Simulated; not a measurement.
Values are calculated unless marked as measured or tabulated.
Pu80+, configuration [Ne] 3s2 3p2. Code: a radial shooting solver on a logarithmic mesh with Libxc functionals. Model: Dirac Kohn-Sham, relativistic LDA (MacDonald-Vosko exchange, VWN5 correlation), spin-unpolarised, spherical densities, finite nucleus; open shells fill j = l - 1/2 first; Fermi nuclear charge, rms radius 5.8948 fm.

Unscreened Slater integrals over Kohn-Sham orbitals (eV). Large and small components are both included. Empty in this configuration: 3p3/2.

\begin{tabular}{lr}
integral & value \\ \hline
F0(3p1/2,3p1/2) & 198.11 \\
F0(3p1/2,3s1/2) & 189.74 \\
G1(3p1/2,3s1/2) & 114.23 \\
F0(3p1/2,2p3/2) & 256.07 \\
G2(3p1/2,2p3/2) & 28.957 \\
F0(3p1/2,2p1/2) & 269.21 \\
G0(3p1/2,2p1/2) & 33.848 \\
F0(3p1/2,3p3/2) & 185.60 \\
G2(3p1/2,3p3/2) & 84.781 \\
F0(3s1/2,3s1/2) & 183.25 \\
F0(3s1/2,2p3/2) & 237.82 \\
G1(3s1/2,2p3/2) & 25.064 \\
F0(3s1/2,2p1/2) & 247.72 \\
G1(3s1/2,2p1/2) & 25.652 \\
F0(3s1/2,3p3/2) & 179.19 \\
G1(3s1/2,3p3/2) & 114.38 \\
F0(2p3/2,2p3/2) & 459.03 \\
F2(2p3/2,2p3/2) & 218.02 \\
F0(2p3/2,2p1/2) & 503.70 \\
G2(2p3/2,2p1/2) & 205.67 \\
F0(2p3/2,3p3/2) & 232.70 \\
F2(2p3/2,3p3/2) & 62.839 \\
G0(2p3/2,3p3/2) & 25.613 \\
G2(2p3/2,3p3/2) & 28.073 \\
F0(2p1/2,2p1/2) & 570.27 \\
F0(2p1/2,3p3/2) & 242.54 \\
G2(2p1/2,3p3/2) & 27.151 \\
F0(3p3/2,3p3/2) & 175.89 \\
F2(3p3/2,3p3/2) & 86.514 \\
\end{tabular}

Run time: the run behind this took 0.04 s of wall time on one thread (processor not recorded).
